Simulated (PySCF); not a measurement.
**At (astatine, neutral): UHF calculation**

Configuration: [Xe] 4f14 5d10 6s1 6p5 7s1, high-spin 4P determinant (an excited configuration). Computed with PySCF 2.14 in aug-cc-pVTZ-PP with ECP60MDF (6s5p4d2f, 55 functions), with scalar relativity through the core potential.

```
Total energy                                                  : -260.627456 hartree
One-electron energy                                           : -449.2880 hartree
Hartree (Coulomb) energy                                      : 206.7559 hartree
Exchange energy                                               : -18.0954 hartree
⟨S²⟩                                                          : 3.7656
⟨L²⟩                                                          : 2.127
Sum of ⟨r⟩                                                    : 38.26 bohr
Sum of ⟨r²⟩                                                   : 92.57 bohr²
Traceless quadrupole moment −½Σ⟨3z² − r²⟩ along its main axis : -0.302 e·bohr²
```

| shell | electrons | mean orbital energy (hartree) | spread (hartree) | rms radius, mean of both spins (bohr) |
| --- | --- | --- | --- | --- |
| 5s α | 1 | -8.03344 | 0 | 0.852 |
| 5s β | 1 | -8.00035 | 0 | 0.852 |
| 5p α | 3 | -5.31994 | 0.02142 | 0.959 |
| 5p β | 3 | -5.29963 | 0.00594 | 0.959 |
| 5d α | 5 | -2.03962 | 0.02612 | 1.19 |
| 5d β | 5 | -2.01155 | 0.01307 | 1.19 |
| 6s α | 1 | -1.18708 | 0 | 2.07 |
| 6p α | 3 | -0.55710 | 0.05143 | 2.67 |
| 6p β | 2 | -0.41839 | 0 | 2.67 |
| 7s α | 1 | -0.12344 | 0 | 5.61 |

Energies and moments cover only the electrons outside the core potential. Spin-orbit coupling, absent here, splits the open shell strongly. The outer electron is Rydberg-like, and this basis confines it to a smaller radius and binds it less than a complete one would.
